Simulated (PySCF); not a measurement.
# A survey of ³¹P NMR shifts

- σ from GIAO-PBE0/pcSseg-1
- GFN2-xTB geometry
- program: PySCF
- one conformer, in vacuum, rapidly exchanging positions averaged, non-relativistic

Shieldings were converted by a linear fit to measured shifts: ³¹P: δ = 270.09 − 0.828σ (rms 18.1 ppm, 64 shifts vs H3PO4, solution or neat liquid). Occasional misses reach two or three times the rms, and more in compound classes unlike the fitted ones.

(1) Give the ³¹P shifts of `C=CP1(=C)CCSCC1`.

(2) Match the shifts 254.7, 104.4, 29.5, 0.8, -69.9 ppm to `CC(C)(C)n1cpc(Cl)n1`, `C=C[P@](=S)(CC)C(=C)C`, `CCC[P@@]1(=S)C=C1CC`, `CC[C@@H](C)/P=C/C(C)C`, `C=CC[P@@](C)(=CC)CC`.

## Answers

(1) 
```
       compound                                     environment  δ (ppm)
C=CP1(=C)CCSCC1  phosphorus bonded to 4 C, in a 6-membered ring      7.8
```

(2) 254.7: CC[C@@H](C)/P=C/C(C)C (phosphorus bonded to 2 C); 104.4: CC(C)(C)n1cpc(Cl)n1 (phosphorus bonded to 2 C, in a 5-membered ring); 29.5: C=C[P@](=S)(CC)C(=C)C (phosphorus bonded to 3 C, S); 0.8: C=CC[P@@](C)(=CC)CC (phosphorus bonded to 4 C); -69.9: CCC[P@@]1(=S)C=C1CC (phosphorus bonded to 3 C, S, in a 3-membered ring).

Run times: 6 timed runs behind this (PBE0/pcSseg-1 NMR shielding; inputs of 20 to 26 atoms) took 42 s to 3.5 min of wall time each (median 2.2 min), on one thread of Arm Neoverse V1 or Arm Neoverse V2 (where recorded). Some hosts were shared, so the times are rough.
